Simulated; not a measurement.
A set of 12 reactions (redistribution), with CCSD(T)/CBS values in kJ/mol:

| reaction | ΔE |
| --- | --- |
| `Cl[Si](Cl)(Br)Br` + `OB(Br)Br` → `O[Si](Cl)(Br)Br` + `ClB(Br)Br` | 39.6 |
| `C=CBBr` + `BO[SiH2]B` → `BBC=C` + `BO[SiH2]Br` | -19.8 |
| `[NH2][Zn][O][SiH3]` + `[SiH3][O][Mg][Cl]` → `[SiH3][O][Zn][O][SiH3]` + `[NH2][Mg][Cl]` | 57.0 |
| `F[SiH2][CH2][GeH3]` + `O[SiH]1CB1Cl` → `ClB1C[SiH]1[GeH3]` + `OC[SiH2]F` | 175.4 |
| `NB[SiH2]Cl` + `[CH3][AlH][CH2][SiH2]F` → `[CH3][AlH][BH]N` + `F[SiH2]C[SiH2]Cl` | 29.5 |
| `F[SiH2]F` + `CO[SiH2]S[SiH2]F` → `CO[SiH2]S[SiH](F)F` + `F[SiH3]` | -0.2 |
| `[CH3][Ge]([Cl])([Cl])[Cl]` + `CCB[SeH]` → `[Cl][Ge]([Cl])([Cl])[SeH]` + `CBCC` | 40.9 |
| `[CH3][SnH]([OH])[SH]` + `CO[Si](C)(O)F` → `C[O][SnH]([CH3])[SH]` + `C[Si](O)(O)F` | 0.7 |
| `C[Se][Ti]([F])([F])[Se]C` + `O[AsH2]` → `C[Se][AsH2]` + `C[Se][Ti]([OH])([F])[F]` | -86.8 |
| `CB(O)SCO` + `[SiH3][SiH2]S` → `CB(O)[SiH3]` + `OCS[SiH2]S` | 27.5 |
| `CBCOC` + `N=C[SiH2]N` → `COCBC=N` + `C[SiH2]N` | -4.6 |
| `[CH3][SnH2][SiH3]` + `CN[Si](N)(F)F` → `[CH3][SnH2][SiH2]F` + `CN[SiH](N)F` | 47.5 |

Computed with an electronic-structure code on PBE0-D4/def2-TZVP structures; ΔE is electronic, products minus reactants. CCSD(T)/CBS adds triple-zeta CCSD(T) − MP2 to the extrapolated MP2 energy (def2 sets, frozen cores). This one scheme is used for every species. DFT in def2-TZVPP. B3LYP here is the variant with VWN-RPA as its local correlation; programs differ in this. Elements past krypton have def2 core potentials. For As, Br, Ge, Mg, Se, Sn, Ti outer-core shells are correlated without core-valence functions, which leaves a few kJ/mol of doubt a bond. Scalar relativity is left out up to krypton. Each species was taken in one conformer, which may not be the lowest.

Q: Give the mean, mean absolute and largest difference (level minus CCSD(T)/CBS, kJ/mol) for: PBE-D4, r2SCAN-D4, PBE0-D4, ωB97M-V, B2PLYP, B3LYP, HF/def2-TZVPP, SCS-MP2/def2-TZVPP, CCSD(T)/def2-TZVPP, MP2/def2-QZVPP, SCS-MP2/def2-QZVPP, HF/CBS(def2), MP2/CBS(def2), CCSD/CBS(def2). (Best estimate.)

A: the program gave:
```tsv
level	mean	mean absolute	largest
PBE-D4	-2.3	4.7	-26.2
r2SCAN-D4	-0.7	3.8	-9.9
PBE0-D4	-1.9	4.3	-18.7
ωB97M-V	-1.9	3.5	-11.0
B2PLYP	-0.3	1.5	-4.4
B3LYP	-2.5	4.3	-13.3
HF/def2-TZVPP	-3.3	6.3	-28.1
SCS-MP2/def2-TZVPP	1.0	2.4	7.3
CCSD(T)/def2-TZVPP	0.6	2.0	5.5
MP2/def2-QZVPP	2.0	2.6	14.3
SCS-MP2/def2-QZVPP	0.8	2.1	9.3
HF/CBS(def2)	-3.3	6.2	-26.5
MP2/CBS(def2)	1.7	3.0	14.6
CCSD/CBS(def2)	-1.0	1.6	-10.8
```

The largest T1 diagnostic in the set is 0.022, for `C[Se][Ti]([OH])([F])[F]` (customary mark 0.02).

CCSD(T)/CBS is a level of theory with its own doubt, and the functionals carry their triple-zeta basis error, so these figures describe this set and don't rank the functionals.

Wall-clock times of runs on species here (4 to 14 atoms): PBE-D4/def2-TZVPP single point (48 runs), 0.55 to 7.5 s each on 2 to 4 threads, plus one NVIDIA H100 GPU for 8 of the runs; B97M-V/def2-TZVPP single point (34 runs), 1.9 to 19 s each on 2 to 4 threads, plus one NVIDIA H100 GPU for 2 of the runs; MP2/def2-QZVPP single point (43 runs), 3.5 to 43 s each on 2 to 4 threads, plus one NVIDIA H100 GPU for 7 of the runs; PBE0-D4/def2-TZVP vibrational analysis (34 runs), 4.1 s to 4.4 min each on 2 to 4 threads, plus one NVIDIA H100 GPU for 3 of the runs. They ran on various AMD EPYC, Arm Neoverse and Intel Xeon processors (where recorded). Some hosts and some GPUs were shared, so the times are rough. The program was a development build.
